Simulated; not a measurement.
Species: the californium ion Cf76+. Configuration: [Ar] 3d4 (the NIST ground configuration).

Method: Dirac Kohn-Sham, exchange-only PBE, spin-unpolarised, spherical densities, finite nucleus; open shells fill j = l - 1/2 first; Fermi nuclear charge, rms radius 5.84 fm (estimated from 0.836 A^(1/3) + 0.57 fm); computed with a radial shooting solver on a logarithmic mesh with Libxc functionals.

Energy parts (Ry):
part                    energy
total              -52793.7131
kinetic             70010.6592
electron-nucleus  -127922.3724
Hartree              5718.8392
exchange             -600.8391

Orbitals (lengths in bohr, moments of r in powers of bohr; r(90%) holds 90 % of the orbital's charge):
[
 {"orbital": "1s1/2", "occ.": "2", "eigenvalue (Ry)": "-10391.86", "<r^2>": "0.0002181", "r(90%)": "0.0231", "small-component weight": "1.48e-01"},
 {"orbital": "2s1/2", "occ.": "2", "eigenvalue (Ry)": "-2350.587", "<r^2>": "0.003143", "r(90%)": "0.0809", "small-component weight": "3.56e-02"},
 {"orbital": "2p1/2", "occ.": "2", "eigenvalue (Ry)": "-2293.036", "<r^2>": "0.002127", "r(90%)": "0.0696", "small-component weight": "3.58e-02"},
 {"orbital": "2p3/2", "occ.": "4", "eigenvalue (Ry)": "-1901.882", "<r^2>": "0.003253", "r(90%)": "0.0840", "small-component weight": "2.95e-02"},
 {"orbital": "3s1/2", "occ.": "2", "eigenvalue (Ry)": "-895.9807", "<r^2>": "0.01899", "r(90%)": "0.189", "small-component weight": "1.34e-02"},
 {"orbital": "3p1/2", "occ.": "2", "eigenvalue (Ry)": "-872.3728", "<r^2>": "0.01675", "r(90%)": "0.181", "small-component weight": "1.33e-02"},
 {"orbital": "3p3/2", "occ.": "4", "eigenvalue (Ry)": "-771.1432", "<r^2>": "0.02169", "r(90%)": "0.204", "small-component weight": "1.16e-02"},
 {"orbital": "3d3/2", "occ.": "4", "eigenvalue (Ry)": "-738.4487", "<r^2>": "0.01575", "r(90%)": "0.179", "small-component weight": "1.14e-02"},
 {"orbital": "3d5/2", "occ.": "0", "eigenvalue (Ry)": "-717.7265", "<r^2>": "0.01701", "r(90%)": "0.185", "small-component weight": "1.10e-02"},
 {"orbital": "4s1/2", "occ.": "0", "eigenvalue (Ry)": "-462.2789", "<r^2>": "0.06909", "r(90%)": "0.350", "small-component weight": "6.64e-03"},
 {"orbital": "4p1/2", "occ.": "0", "eigenvalue (Ry)": "-451.9262", "<r^2>": "0.06582", "r(90%)": "0.345", "small-component weight": "6.58e-03"},
 {"orbital": "4p3/2", "occ.": "0", "eigenvalue (Ry)": "-413.5472", "<r^2>": "0.07902", "r(90%)": "0.376", "small-component weight": "5.97e-03"}
]

The highest occupied level is 3d3/2 at -10047.1 eV. The density falls to 0.001 e/bohr^3 at r = 0.45 bohr. For comparison, the ionisation energy in NIST's Atomic Spectra Database is 10140 eV (theoretical). In exact Kohn-Sham theory the highest level is minus the ionisation energy, but local and semilocal functionals leave it too shallow, through self-interaction and a potential that decays too fast; potentials with the right tail come closer.

Beside tabulated values, note that spin-unpolarised runs miss the spin-polarisation part of the exchange energy of open shells.

The calculation behind this took 0.07 s on one thread (processor not recorded).
